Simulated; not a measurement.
Kinetic energies: the exact non-interacting value of the Kohn-Sham orbitals and orbital-free approximations, in hartree. Species: Sc3+ [Ar]; Ba+ [Xe] 6s1; Re [Xe] 4f14 5d5 6s2; Cr [Ar] 3d5 4s1; Mc [Rn] 5f14 6d10 7s2 7p3. Method: non-relativistic Kohn-Sham, r2SCAN, spin-polarised, spherical densities, point nucleus; meta-GGA in the generalised Kohn-Sham scheme; computed with a radial shooting solver on a logarithmic mesh with Libxc functionals. Every spin shell is full or empty, so the densities are truly spherical. Functionals are evaluated on that one density, not self-consistently.

\begin{tabular}{lrrrrr}
functional & Sc3+ & Ba+ & Re & Cr & Mc \\ \hline
exact & 758.303 & 7883.46 & 15784.7 & 1043.58 & 43583.2 \\
Thomas-Fermi & 706.20 & 7477.9 & 15036 & 973.86 & 41797 \\
von Weizsacker & 425.10 & 3159.1 & 5717.5 & 557.82 & 13655 \\
TF + vW & 1131.3 & 10637 & 20754 & 1531.7 & 55452 \\
TF + vW/5 & 791.22 & 8109.7 & 16180 & 1085.4 & 44528 \\
APBEK & 759.81 & 7890.7 & 15788 & 1044.7 & 43606 \\
revAPBEK & 762.14 & 7903.9 & 15811 & 1047.7 & 43655 \\
Thakkar & 756.64 & 7833.7 & 15661 & 1039.9 & 43204 \\
LKT & 967.60 & 9331.3 & 18358 & 1313.9 & 49642 \\
PG1 & 926.38 & 9018.4 & 17791 & 1259.5 & 48290 \\
DePristo-Kress & 758.52 & 7873.2 & 15750 & 1043.0 & 43496 \\
Ernzerhof & 757.46 & 7849.4 & 15706 & 1040.7 & 43389 \\
\end{tabular}

Timing: 5 timed runs behind this took 0.19 to 0.51 s of wall time each (median 0.35 s), on one thread of Arm Neoverse N1. The hosts were shared with other jobs.
